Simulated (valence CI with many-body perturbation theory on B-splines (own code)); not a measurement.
**Valence orbitals of Fl XCI**

Level of theory: valence CI with perturbative core correlation (CI+MBPT): six valence electrons over a frozen Dirac-Fock core [Ar], radial functions for each j: 7 s, 7 p, 8 d, 6 f, 4 g, 1 h, with the one-electron correlation potential Σ1 (screened to all orders), the two-electron term Σ2, the three-electron term Σ3, Breit, model QED; selected single and double excitations, second order for the rest, scaled by the run's own slope (own B-spline code, finite nucleus).

No measured spectrum was set against this ion. As an estimate, large intervals hold to a few tenths of a per cent, small ones and those within an open d or f shell to about a per cent. The list stops below the first excitations out of the core. Only levels of the ground parity were solved; by the run's estimate the other parity begins above the list, which can be wrong where configurations are misplaced. The start configuration was taken from a lighter ion of the sequence.

These are the spectroscopic orbitals of the CI (the correlating ones are not listed), shaped by the core and the other valence electrons. h is the expectation value of the core's Dirac-Fock operator, without the valence repulsion; Σ1 is computed up to l = 3 at one energy for each symmetry, that of its lowest orbital but kept below the first core excitation, so for empty shells it is not the orbital's own correlation shift; Breit and QED include the response of the core, and the two lowest orbitals of each symmetry also the frequency dependence of Breit exchange, which makes a step in that column.

| Orbital | h (hartree) | Σ1 (cm⁻¹) | Breit (cm⁻¹) | QED (cm⁻¹) | ⟨r⟩ (bohr) |
| --- | --- | --- | --- | --- | --- |
| 4s1/2 | -372.3 | -10942 | 99376 | 72291 | 0.1981 |
| 5s1/2 | -226.43 | -4002 | 46217 | 35035 | 0.3270 |
| 6s1/2 | -151.97 | -1972 | 24687 | 19348 | 0.4893 |
| 4p1/2 | -366.08 | -13019 | 156597 | 19055 | 0.1916 |
| 5p1/2 | -223.37 | -4830 | 74652 | 9291 | 0.3217 |
| 6p1/2 | -150.26 | -2417 | 39312 | 5149 | 0.4854 |
| 4p3/2 | -319.58 | -9378 | 59282 | 18231 | 0.2223 |
| 5p3/2 | -200.69 | -3797 | 30037 | 9368 | 0.3600 |
| 6p3/2 | -137.55 | -1961 | 20649 | 5356 | 0.5317 |
| 3d3/2 | -569.4 | -25413 | 157862 | -5277 | 0.09662 |
| 4d3/2 | -311.7 | -12677 | 60198 | -617 | 0.2058 |
| 5d3/2 | -196.82 | -5108 | 30044 | -93.0 | 0.3469 |
| 3d5/2 | -548.21 | -16687 | 84408 | 3611 | 0.1025 |
| 4d5/2 | -303.16 | -10704 | 33365 | 2506 | 0.2129 |
| 5d5/2 | -192.5 | -4174 | 16790 | 1430 | 0.3557 |
| 4f5/2 | -296.63 | -28747 | 12817 | -2318 | 0.1860 |
| 5f5/2 | -189.46 | -11155 | 5832 | -1105 | 0.3307 |
| 4f7/2 | -293.28 | -18287 | 3830 | -421 | 0.1894 |
| 5f7/2 | -187.69 | -7192 | 2030 | -139 | 0.3347 |
| 5g7/2 | -185.95 |  | 1165 | -406 | 0.2961 |
| 5g9/2 | -185.03 |  | 168 | 89.8 | 0.2984 |

Among the shells of the start configuration 3d6, Σ1 is largest in size for 3d3/2, where it is 0.020 % of h.

Lowest root of each symmetry, sizes in configuration state functions:

| J | Parity | Roots | Reference | Variational | Second order | Change by selected CI (cm⁻¹) | Change by second order (cm⁻¹) |
| --- | --- | --- | --- | --- | --- | --- | --- |
| 0 | even | 2 | 26 | 13059 | 47094 | -48487 | -7 |
| 2 | even | 2 | 86 | 29697 | 156258 | -42586 | -108 |
| 4 | even | 2 | 77 | 29358 | 187741 | -40329 | -179 |

The calculation behind this took 2.4 min on one thread of Intel Xeon at 2.3 GHz. The host was shared with other jobs.
